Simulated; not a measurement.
Consider the ligand exchange at the Si–C bond: `C[Si](C)(C)C[Si](C)(F)F` + ethanol → `CCO[Si](C)(F)F` + tetramethylsilane.

Calculated with an electronic-structure code (gas phase, PBE0-D4/def2-TZVP geometries, no zero-point term in ΔE). CCSD(T)/CBS is the MP2 limit (def2-TZVPP, def2-QZVPP) plus CCSD(T) − MP2 in def2-TZVPP, frozen cores. Functionals use def2-TZVPP. B3LYP here is the variant with VWN-RPA as its local correlation; programs differ in this. One conformer a species, not always the lowest.

```csv
level,ΔE (kcal/mol),difference from CCSD(T)/CBS
B3LYP-D4,-25.1,-0.4
ωB97X-V,-24.5,0.2
PBE,-22.9,1.8
r2SCAN,-25.2,-0.5
PBE0,-23.8,0.9
HF/def2-TZVPP,-30.3,-5.6
CCSD/def2-TZVPP,-25.6,-0.9
CCSD(T)/def2-TZVPP,-24.8,-0.1
SCS-MP2/def2-QZVPP,-26.0,-1.3
HF/CBS(def2),-30.8,-6.1
CCSD(T)/CBS,-24.7,0
```

Largest T1 diagnostic among the species: 0.011.

From PBE to PBE0 (25 % exact exchange), in def2-TZVPP and without D4, ΔE moves by −0.9 kcal/mol. The D4 term adds +1.7 kcal/mol with B3LYP and +1.1 kcal/mol with PBE0; it sums over pairs of atoms, weighted by their polarisabilities, and B3LYP, whose exchange is more repulsive, gets the larger term. In def2-TZVPP, CCSD(T) changes the Hartree–Fock value by +5.5 kcal/mol (the triples alone add +0.8 kcal/mol) and MP2 changes it by +5.5 kcal/mol.

CCSD(T)/CBS has its own doubt, a few kJ/mol and more with outer-core shells, so smaller differences from it don't rank the levels.

Wall times of runs on species here (9 to 23 atoms): PBE0-D4/def2-TZVPP single point (4 runs), 2.2 to 7 s each on 2 to 6 threads, plus one NVIDIA H100 GPU for 3 of the runs; PBE0-D4/def2-TZVP vibrational analysis, 63 s on 2 threads. The processor was AMD EPYC 7R13 (where recorded). Some hosts and some GPUs were shared, so the times are rough. The program was a development build.
